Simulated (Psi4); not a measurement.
H₃CdNO, singlet, geometry from GFN2-xTB (such geometries of metal compounds can be far from the true shape) (core potentials on Cd).

Psi4 was given this input:
```
memory 2 GB

molecule {
0 1
Cd    0.03536480    0.26782403   -0.00873204
O     1.15205282   -0.87171879   -1.12275318
H     1.81973728   -0.45238997   -1.67138212
N    -1.29954661   -0.54914293    1.27907373
H    -1.42107181   -1.48182448    0.87650864
H    -2.21577201   -0.10358808    1.24252063
}

set {
  basis def2-sv(p)
}

energy('b3lyp')
print_variables()
```

Question: What is the computed total energy (B3LYP/def2-SV(P) (Psi4))?

Answer: -299.3958 Eh

Question: Predict the dipole moment from B3LYP/def2-SV(P).

Answer: 3.26 D

Question: Estimate the nuclear repulsion energy that B3LYP/def2-SV(P) returns for this input.

Answer: 116.5890 Eh

Question: Estimate the number of basis functions that B3LYP/def2-SV(P) returns for this input.

Answer: 58
